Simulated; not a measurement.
Basis-set extrapolation for C2H8BNO2 (`COB(N)OC`) (PBE0-D4/def2-TZVP geometry, frozen core, the Gaussian-basis code of the program). Multiplicity 1, RHF reference.

```csv
,def2-TZVPP,def2-QZVPP
HF,-309.518659,-309.533844
MP2 correlation,-1.127607,-1.210044
CCSD(T) correlation,-1.211007,not run
```

Energies in hartree. Use E(X) = E(∞) + A·exp(−7.88·√X) for Hartree–Fock and E(X) = E(∞) + B·X^(−2.97) for correlation, with X = 3 and 4, and add CCSD(T) minus MP2 of the smaller set to the MP2 limit.

Problem. What is the CCSD(T) energy at the basis-set limit?

Solution. HF limit: -309.533844 + (-0.015185) × 0.13774 = -309.53594. MP2 limit: -1.210044 + (-0.082437) × 0.74074 = -1.27111. Higher-order term: -1.211007 − (-1.127607) = -0.08340. Total: -310.89045 hartree, 422.1 kJ/mol below CCSD(T)/def2-TZVPP.

Wall times of runs on this molecule (14 atoms): PBE0-D4/def2-TZVPP single point, 2 s; CCSD(T)/def2-TZVPP single point, 4.2 min. They ran on 8 threads of Arm Neoverse V1. The hosts were shared, so the times are rough. The program was a development build.
